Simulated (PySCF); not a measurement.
## How methods differ on the ionisation energy of Th(79+)

Th(79+) [Ne] 3s1 (2S) → Th(80+) [Ne] (1S), as a difference of total energies. All numbers are calculated (PySCF 2.14, the spin-free X2C one-electron Hamiltonian (Gaussian nucleus), in an uncontracted even-tempered set (16 s from 28 bohr⁻², ratio 2.5; 12 p from 37 bohr⁻², ratio 2.5; 4 d from 130 bohr⁻², ratio 2.7; 4 f from 200 bohr⁻², ratio 2.7)). Correlated levels: outer shells: 1s2 frozen; virtual orbitals above 40 to 60 times the deepest correlated orbital energy dropped. The calculations carry no spin-orbit coupling.

```csv
method,ionisation energy (eV)
UHF,11527.0
LDA,11531.1
PBE,11539.3
PBE0,11536.4
r2SCAN,11525.8
B3LYP,11536.6
BLYP,11539.2
MP2 (outer shells),11527.9
SCS-MP2 (outer shells),11527.7
```

Breit and QED terms and the two-electron picture change are absent.

For comparison: 11510 ± 140 eV (theoretical estimate listed by NIST; NIST Atomic Spectra Database, ionization energies).
